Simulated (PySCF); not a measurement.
H6Ga2, singlet, at the geometry of the source list, with bond 7-2 at 1.6 times its length. Base run: DF-PBE/def2-TZVP (PySCF).

Input for PySCF:
```python
from pyscf import gto, scf, dft

mol = gto.M(
    atom='''
Ga    1.319300   -0.000000    0.000000
Ga   -1.319300   -0.000000    0.000000
H     0.000000    1.257000   -0.000000
H     2.049800    0.000000    1.366900
H     2.049800    0.000000   -1.366900
H     0.000000   -1.257000   -0.000000
H    -2.488100    0.000000    2.187040
H    -2.049800    0.000000   -1.366900
''',
    basis='def2-tzvp',
    charge=0,
    spin=0,
    verbose=4,
)

mf = dft.RKS(mol)
mf.xc = 'pbe'
mf = mf.density_fit(auxbasis='def2-universal-jkfit')
mf.kernel()
```

Variants of this job, named by their change:

```csv
change,ΔE vs base (µEh),SCF cycles,outcome
base,0.0,11,converged
level_shift = 0.5 (with mf.max_cycle = 100),0.0,31,converged
conv_tol_grad = 1e-3,0.0,11,converged
conv_tol = 1e-6,0.0,9,converged
level_shift = 0.3 (with mf.max_cycle = 100),0.0,21,converged
diis = off; damp = 0.3 (with mf.diis_start_cycle = 200; with mf.max_cycle = 150),-,150,not converged
diis = off; damp = 0.6 (with mf.diis_start_cycle = 200; with mf.max_cycle = 150),0.0,18,converged
level_shift = 1.0 (with mf.max_cycle = 100),0.0,55,converged
conv_tol = 1e-11,0.0,13,converged
conv_tol = 1e-4,104,6,converged
init_guess = huckel,0.0,12,converged
init_guess = 1e,0.0,18,converged
init_guess = mod_huckel,0.0,12,converged
```
